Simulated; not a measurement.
A basis-limit estimate, worked out

An elementary step of C2H6AlClO, singlet (C₂H₆AlClO ([CH3][O][Al]([CH3])[Cl]) → CH₂O ([CH2][O]) + AlCl + CH₄; bonds formed: C2–H5; bonds broken: Al1–C2, Al1–O3, C4–H5). “Start” is the structure reached by relaxing down from the saddle towards the reactants; PBE0-D4/def2-TZVP structures. The saddle:

Al1  (-0.507, 1.114, 1.013)
C2  (1.258, -0.374, 0.479)
O3  (-1.188, 1.324, -0.654)
C4  (-0.883, 0.201, -1.273)
H5  (0.293, -0.228, -0.338)
Cl6  (-1.810, -0.026, 2.273)
H7  (2.076, 0.327, 0.346)
H8  (1.151, -0.648, 1.529)
H9  (1.502, -1.306, -0.042)
H10  (-1.525, -0.668, -1.104)
H11  (-0.366, 0.284, -2.230)
(Å)

Computed with an electronic-structure code (basis: def2-TZVPP and def2-QZVPP); correlated methods freeze the cores.

Energies in eV:

| quantity | saddle | start |
| --- | --- | --- |
| Hartree–Fock, triple zeta (X = 3) | -23279.90077 | -23285.55843 |
| Hartree–Fock, quadruple zeta (X = 4) | -23280.64591 | -23286.30957 |
| MP2 correlation, X = 3 | -24.85386 | -23.16041 |
| MP2 correlation, X = 4 | -26.68600 | -24.99709 |
| CCSD(T) correlation, X = 3 | -27.07679 | -25.39552 |

Q: Work out the barrier at the basis limit: extrapolate Hartree–Fock as E(X) = E∞ + A exp(−7.88 √X) and the MP2 correlation as E(X) = E∞ + B X^−2.97 (the exponents that Neese and Valeev fitted for def2-TZVPP and QZVPP), then add CCSD(T) − MP2 in triple zeta.

A: Each step is linear, so take the differences first (saddle − start): Hartree–Fock 5.65766 (X = 3) and 5.66366 (X = 4); MP2 correlation -1.69345 and -1.68891; CCSD(T) correlation -1.68127.
Two points give E∞ = E(4) + w [E(4) − E(3)], with w = 1/(exp(7.88 (2 − √3)) − 1) = 0.1377 for Hartree–Fock and w = 1/((4/3)^2.97 − 1) = 0.7407 for the correlation.
Hartree–Fock: 5.66366 + 0.1377 × 0.00600 = 5.6645 eV.
MP2 correlation: -1.68891 + 0.7407 × 0.00454 = -1.6855 eV.
CCSD(T) − MP2: -1.68127 − (-1.69345) = 0.0122 eV.
Sum: 5.6645 + (-1.6855) + 0.0122 = 3.9912 eV, or 92.04 kcal/mol. Plain CCSD(T) in triple zeta gives 3.9764 eV, so the larger basis shifts the result by 0.0148 eV.

The T1 diagnostic stays at or below 0.018. The restricted Hartree–Fock reference is unstable towards an unrestricted one at one or more of these structures. The program raised a doubt about the electronic state. A large double-excitation amplitude points to some diradical character; no triplet was computed.

Labels in which every atom is bracketed show which atoms are joined, not bond orders.

For scale, one of the runs: CCSD(T)/def2-TZVPP, 261 basis functions, launched by `dft run in.yaml --threads 8 --pin off --events-out ev --progress --plain --max-ram 19148MiB`. Hardware: 8 CPU threads of an Intel Xeon 6975P-C, shared host. Wall time 47 s; peak host memory 6.8 GiB.
